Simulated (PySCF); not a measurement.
Isomers of C7H12, mass 96.094 u with the commonest isotopes. Method: PBE0-D3(BJ)/def2-SVP geometry optimisation, gas phase in PySCF 2.14.0. One conformer each, none proved a minimum here; rigid rotors.

Problem. Order these by rotational constant B, smallest first.
A. `C[C@H]1[C@@H]2CC[C@H]1C2`
B. `[CH2:1]=[C:2]1[CH2:3][CH2:4][CH2:5][CH2:6][CH2:7]1` with C1–C2–C3–C4 125°, C2–C3–C4–C5 53°, C3–C4–C5–C6 -55°, C4–C5–C6–C7 55° (methylenecyclohexane)
C. `[CH:1]#[C:2][C@@H:3]([CH3:4])[CH:5]([CH3:6])[CH3:7]` with C2–C3–C5–C6 63°
D. `C1C[C@H]2CC[C@@H]1C2`
E. `[CH:1]#[C:2][CH2:3][CH2:4][CH:5]([CH3:6])[CH3:7]` with C2–C3–C4–C5 57°, C3–C4–C5–C6 -177°

Solution. E (1425 MHz), C (2188 MHz), A (2401 MHz), B (2485 MHz), D (3234 MHz).

Problem. Order these by out-of-plane moment Σ m c² = (Ia + Ib − Ic)/2, smallest first.
A. `[CH2:1]=[C:2]1[CH2:3][CH2:4][CH2:5][CH2:6][CH2:7]1` with C1–C2–C3–C4 125°, C2–C3–C4–C5 53°, C3–C4–C5–C6 -55°, C4–C5–C6–C7 55°
B. `[C@H]1([C@@H]2C[C@H]1CC2)C`
C. `C1C[C@H]2CC[C@@H]1C2`
D. `[CH:1]#[C:2][C@@H:3]([CH3:4])[CH:5]([CH3:6])[CH3:7]` with C2–C3–C5–C6 63°
E. `[CH:1]#[C:2][CH2:3][CH2:4][CH:5]([CH3:6])[CH3:7]` with C2–C3–C4–C5 57°, C3–C4–C5–C6 -177°

Solution. A (18.88 u·Å²), B (49.75 u·Å²), D (53.62 u·Å²), E (54.37 u·Å²), C (55.59 u·Å²).

Problem. Order these by rotational constant C, smallest first.
A. `[CH:1]#[C:2][C@@H:3]([CH3:4])[CH:5]([CH3:6])[CH3:7]` with C2–C3–C5–C6 63°
B. `C1C[C@H]2CC[C@@H]1C2`
C. `[CH2:1]=[C:2]1[CH2:3][CH2:4][CH2:5][CH2:6][CH2:7]1` with C1–C2–C3–C4 125°, C2–C3–C4–C5 53°, C3–C4–C5–C6 -55°, C4–C5–C6–C7 55° (methylenecyclohexane)
D. `[CH:1]#[C:2][CH2:3][CH2:4][CH:5]([CH3:6])[CH3:7]` with C2–C3–C4–C5 57°, C3–C4–C5–C6 -177°
E. `C[C@H]1[C@@H]2CC[C@H]1C2`

Solution. D (1397 MHz), A (1716 MHz), C (1753 MHz), E (2337 MHz), B (2796 MHz).

```
                  SMILES  point group  Ia (u·Å²)  Ib (u·Å²)  Ic (u·Å²)      κ  μa (D)  μb (D)  μc (D)
              C=C1CCCCC1           Cs     122.64     203.36     288.24  -0.38    0.63    0.00    0.13
    C1C[C@H]2CC[C@@H]1C2          C2v     135.65     156.29     180.75  -0.06    0.00    0.00    0.07
              C#CCCC(C)C           C1     115.91     354.58     361.75  -0.98    0.47    0.29    0.22
       C#C[C@@H](C)C(C)C           C1     170.83     230.99     294.58  -0.24    0.44    0.45    0.18
C[C@H]1[C@@H]2CC[C@H]1C2           Cs     105.23     210.51     216.23  -0.95    0.15    0.00    0.03
```

Cost: 5 timed runs behind this (PBE0-D3(BJ)/def2-SVP geometry optimisation; inputs of 19 atoms) needed 43 to 88 s of wall time each (median 49 s), on one thread of Arm Neoverse N1 or Intel Xeon 6975P-C (where recorded). Some hosts were shared with other jobs, which can slow a run.
